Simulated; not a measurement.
`[Cl][GeH2][I]`. Charge 0, multiplicity 1. I takes the def2 core potential.

Cartesian coordinates in Å:
```
Cl 0.394 0.817 1.866
Ge 0.187 -0.066 -0.078
I -2.217 -0.005 -0.757
H 1.000 0.781 -1.059
H 0.635 -1.526 0.028
```

(1) What are the harmonic wavenumbers in cm⁻¹ at PBE0-D4/def2-TZVP (finite differences of forces, unscaled)? (An estimate is asked.)

(2) Is this a minimum?

(3) Give the ideal-gas thermochemistry at 298.15 K and 1 bar (rigid rotor, harmonic oscillator; point group Cs, symmetry number 1).

(4) Rotational constants (cm⁻¹)?

Results:

(1) The program gave: 111, 258, 429, 476, 634, 752, 846, 2179, 2195.

(2) Yes, all 9 modes are real.

(3) Zero-point energy 47.1 kJ/mol; H(298) − E = 62.3 kJ/mol; entropy 326.7 J/(mol·K), of which translation 177.1, rotation 119.0, vibration 30.6; G(298) − E = -35.1 kJ/mol.

(4) 0.2128, 0.03332, 0.02914.

Wall times of runs on this molecule (5 atoms): PBE0-D4/def2-TZVP relaxation, 19 s; PBE0-D4/def2-TZVP vibrational analysis, 47 s. They ran on 2 threads of AMD EPYC 7R13. The hosts were shared, so the times are rough. The program was a development build.
